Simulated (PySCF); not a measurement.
**Telling isomers of C₈H₉FO apart by NMR**

- coordinates at the PBE0-D3(BJ)/def2-SVP level
- shielding tensors at PBE0/pcSseg-1 (GIAO)
- program: PySCF 2.14
- one conformer, relativity neglected, fast rotation and ring inversion assumed for equivalent nuclei, in vacuum

Scale: 1H and 13C vs TMS (reference shieldings calculated alike). Splittings of carbon signals by F and P are missing where no couplings were computed. Where no couplings were computed, multiplicities follow the n + 1 count of equivalent neighbours, and m marks all less simple cases (inequivalent or close neighbours, rings, F or P nearby). Shifts are as computed. Against solution values, carbons near 30 ppm lie about +2 ppm off and those near 130 ppm about +5 ppm. Of 1309 compounds with measured shifts, 239 miss one by over three times the rms of a fit or turn the order of signals round; such compounds aren't used in these exercises.

(1) Tabulate the signals of `C#C[C@@H]1C[C@H](F)/C1=C/OC`, `C#C[C@@H]1C[C@@H](F)/C1=C/OC`, `C#C/C(=C\CF)OC(=C)C`, `C#C[C@@H](C)[C@@]1(F)C=COC1`, `CC1(c2c(F)c2=O)CCC1`, `C=C1C(=C)C(OCC)=C1F` and their relative energies.

(2) What is the quickest way to tell C#C[C@@H]1C[C@H](F)/C1=C/OC from C#C[C@@H]1C[C@@H](F)/C1=C/OC?

(3) What is the quickest way to tell C#C[C@@H](C)[C@@]1(F)C=COC1 from C=C1C(=C)C(OCC)=C1F?

(4) What is the quickest way to tell CC1(c2c(F)c2=O)CCC1 from C=C1C(=C)C(OCC)=C1F?

Results:

(1) 
```tsv
SMILES	carbon types	δC	δH	E rel. (kcal/mol)
C#C[C@@H]1C[C@H](F)/C1=C/OC	2×C 4×CH 1×CH2 1×CH3	150.1, 120.4, 86.9, 85.9, 75.5, 59.4, 39.0, 23.3	6.25 (m, 1H), 5.15 (m, 1H), 3.59 (s, 3H), 3.02 (m, 1H), 2.47 (m, 1H), 2.13 (m, 1H), 2.02 (d, 1H)	26.5
C#C[C@@H]1C[C@@H](F)/C1=C/OC	2×C 4×CH 1×CH2 1×CH3	151.0, 113.5, 91.7, 88.3, 76.6, 56.5, 39.0, 25.8	6.45 (m, 1H), 5.53 (m, 1H), 3.92 (s, 3H), 3.92 (m, 1H), 2.43 (m, 1H), 2.28 (m, 1H), 2.22 (d, 1H)	26.0
C#C/C(=C\CF)OC(=C)C	3×C 2×CH 2×CH2 1×CH3	164.1, 141.0, 133.6, 94.3, 93.3, 80.7, 77.1, 22.4	6.22 (m, 1H), 5.20 (m, 2H), 4.36 (m, 1H), 4.26 (m, 1H), 3.24 (s, 1H), 1.91 (s, 3H)	20.7
C#C[C@@H](C)[C@@]1(F)C=COC1	2×C 4×CH 1×CH2 1×CH3	162.1, 106.5, 101.6, 88.3, 80.6, 78.9, 34.9, 16.9	6.62 (m, 1H), 5.27 (m, 1H), 4.56 (m, 1H), 4.38 (m, 1H), 2.70 (m, 1H), 2.00 (d, 1H), 1.37 (d, 3H)	0.0
CC1(c2c(F)c2=O)CCC1	4×C 3×CH2 1×CH3	155.7, 154.4, 144.4, 34.9, 32.8, 24.4, 17.6	2.66 (m, 2H), 2.09 (m, 1H), 1.91 (m, 1H), 1.64 (m, 2H), 1.51 (s, 3H)	4.4
C=C1C(=C)C(OCC)=C1F	4×C 3×CH2 1×CH3	150.0, 149.6, 147.8, 146.4, 98.2, 92.8, 67.6, 16.5	5.08 (m, 1H), 5.03 (m, 1H), 4.83 (m, 1H), 4.82 (m, 1H), 4.04 (q, 2H), 1.41 (t, 3H)	4.1
```

Energies are electronic energies at PBE0/pcSseg-1 on these geometries, without zero-point or thermal terms, each for the one conformer computed, which needn't be the lowest.

(2) Both give the same number of carbon signals, with the same numbers of each carbon type, so the positions decide. The first has a β carbon of an enol-ether or enamine type C=C (C) at 120.4 ppm, the second a β carbon of an enol-ether or enamine type C=C (C) at 113.5 ppm. Their most deshielded carbons lie at 150.1 and 151.0 ppm.

(3) Both give the same number of carbon signals, but DEPT or the intensities differ. The first has an alkene carbon bearing oxygen (CH) at 162.1 ppm, the second an alkene carbon bearing oxygen (C) at 150.0 ppm. In the proton spectra the most deshielded non-exchanging signals are 6.62 (m, 1H) and 5.08 (m, 1H).

(4) Count the carbon signals: 7 against 8. The first has a quaternary sp3 carbon on an unsaturated ring (C) at 34.9 ppm, the second a terminal =CH2 carbon at 98.2 ppm. Their most deshielded carbons lie at 155.7 and 150.0 ppm. In the proton spectra the most deshielded non-exchanging signals are 2.66 (m, 2H) and 5.08 (m, 1H).

Timing: 6 timed runs behind this (PBE0/pcSseg-1 NMR shielding; inputs of 19 atoms) took 44 s to 2.2 min of wall time each (median 81 s), on one thread of various Arm Neoverse and Intel Xeon processors (where recorded). Some hosts were shared with other jobs.
